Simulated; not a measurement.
Valence configurations of Rf IV (all share [Rn]). Method: scalar-relativistic Kohn-Sham, BLYP, spin-polarised, spherical densities, point nucleus; open shells are filled with parallel spins first (spin-orbit coupling, left out, can overturn this in heavy ions); computed with a radial shooting solver on a logarithmic mesh with Libxc functionals. Energies are relative to 5f14 7s1; eigenvalues in eV for spin up.

| valence | E (eV) | moment (Bohr magnetons) | e(5f) | e(6d) | e(7p) | e(7s) |
|---|---|---|---|---|---|---|
| 5f14 7s1 | 0.000 | 1 | -45.642 | - | - | -28.564 |
| 5f14 6d1 | 1.587 | 1 | -43.720 | -25.871 | - | - |
| 5f14 7p1 | 8.909 | 1 | -47.435 | - | -20.646 | - |
| 5f13.5 7s1.5 | 9.541 | 1 | -49.665 | - | - | -29.385 |
| 5f13.5 7s1 7p0.5 | 13.829 | 2 | -50.555 | - | -20.869 | -30.194 |
| 5f13 6d1 7s1 | 20.154 | 3 | -51.667 | -29.112 | - | -29.777 |
| 5f13 7s2 | 20.406 | 1 | -53.762 | - | - | -30.171 |
| 5f13 7s1 7p1 | 29.367 | 3 | -55.518 | - | -21.986 | -31.751 |
| 5f12 6d2 7s1 | 43.569 | 5 | -57.726 | -31.017 | - | -30.832 |
| 5f11 7s2 7p2 | 99.872 | 5 | -74.271 | - | -24.920 | -36.272 |

NIST lists [Rn] 5f14 7s1 as the ground configuration; this level of theory agrees among the configurations tried. The energies are those of spherical high-spin densities, not of single terms.

Cost: 10 timed runs behind this took 0.55 to 0.59 s of wall time each (median 0.57 s), on one thread (processor not recorded).
